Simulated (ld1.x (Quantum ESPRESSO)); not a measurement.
# How hard is this Gd PAW potential?

Gd (Z = 64), PAW, made with ld1.x (Quantum ESPRESSO) 7.5 (PBE, scalar-relativistic). Core [Kr] 4d10, reference 4f7 5s2 5p6 5d1 6s0 6p0 (charge +2). Waves: 5s (bound): rcut 1.70, rcutus 1.85 bohr; 6s (bound, empty): rcut 1.70, rcutus 1.85 bohr; 5p (bound): rcut 2.35, rcutus 2.50 bohr; 6p (bound, empty): rcut 2.35, rcutus 2.50 bohr; 5d (bound): rcut 2.50, rcutus 3.10 bohr; 5d channel at 1.95 Ry: rcut 2.50, rcutus 3.10 bohr; 4f (bound): rcut 1.25, rcutus 1.45 bohr; 4f channel at -0.25 Ry: rcut 1.25, rcutus 1.45 bohr. Local part: all-electron potential smoothed inside 2.75 bohr (lloc = -1). Core correction: a·sin(br)/r model core, default radius (core density twice the valence density). Augmentation charge: PSQ, inside the norm-conserving radii.

The pseudo-atom Hamiltonian at the reference potential is diagonalised in spherical Bessel functions j_l(qr) that vanish at 20 bohr, with q² up to the cutoff. All-electron valence levels (Ry): 5s -4.6684, 6s -1.1049, 5p -3.0122, 6p -0.7888, 5d -1.1156, 4f -1.6511.

How do the lowest levels (Ry) of each channel move with the cutoff, and are there ghosts?

```
cutoff (Ry)     s #1     s #2     s #3     p #1     p #2     d #1     d #2     f #1  Σ f·Δε (mRy)
          8  -4.6009  -1.0905  -0.4542  -2.9879  -0.7339  -1.1073  -0.4225  -0.3289        9545.4
         18  -4.6682  -1.1046  -0.4587  -3.0118  -0.7841  -1.1156  -0.4249  -0.4866        8154.5
         35  -4.6684  -1.1049  -0.4588  -3.0122  -0.7887  -1.1156  -0.4249  -1.4758        1227.8
         60  -4.6684  -1.1049  -0.4588  -3.0122  -0.7888  -1.1156  -0.4249  -1.6464          33.2
        100  -4.6684  -1.1049  -0.4588  -3.0122  -0.7888  -1.1156  -0.4249  -1.6509           1.8
        160  -4.6684  -1.1049  -0.4588  -3.0122  -0.7888  -1.1156  -0.4249  -1.6511           0.2
        400  -4.6684  -1.1049  -0.4588  -3.0122  -0.7888  -1.1156  -0.4249  -1.6512           0.0
```

Result: no extra level below or beside the all-electron valence levels (s, p, d, f tested); 10 mRy is reached at 70 Ry and 1 mRy at 120 Ry.

Test run stopped at test 6 of 7 (negative rho), 1 before it not solved.

Cost: the calculation behind this took 3.1 s (wall time) on one thread (processor not recorded).
